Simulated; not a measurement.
The potassium ion K4+, configuration [Ne] 3s1 3p3 3d1 (not the ground configuration).

Method: scalar-relativistic Kohn-Sham, r2SCAN, spin-unpolarised, spherical densities, finite nucleus; meta-GGA in the generalised Kohn-Sham scheme; Fermi nuclear charge, rms radius 3.4349 fm; computed with a radial shooting solver on a logarithmic mesh with Libxc functionals.

Energy parts (hartree):
total: -595.14495
kinetic: 598.83613
electron-nucleus: -1382.29858
Hartree: 219.75547
exchange-correlation: -31.43796

Orbitals (lengths in bohr, moments of r in powers of bohr; r(max) is where P^2 peaks):
orbital  occ.  eigenvalue (hartree)      <r^4>   r(max)
1s          2             -132.6681  0.0002018  0.05303
2s          2             -15.65274    0.05485   0.3171
2p          6             -12.89064    0.04710   0.2620
3s          1              -3.37255      3.767    1.037
3p          3              -2.67756      5.080    1.080
3d          1              -1.66241      9.392    1.110
4s          0              -1.16486      100.6    2.586
4p          0              -0.97453      151.7    2.848

The highest occupied level is 3d at -45.236 eV. The density falls to 0.001 e/bohr^3 at r = 2.85 bohr. Summed over all electrons, <r^2> = 10.43 bohr^2, which gives a Langevin (diamagnetic) susceptibility term of -8.26 x 10^-6 cm^3/mol. The electron density at the nucleus is 5191 e/bohr^3 (large components only).

Run time: the calculation behind this took 0.06 s (wall time) on one thread (processor not recorded).
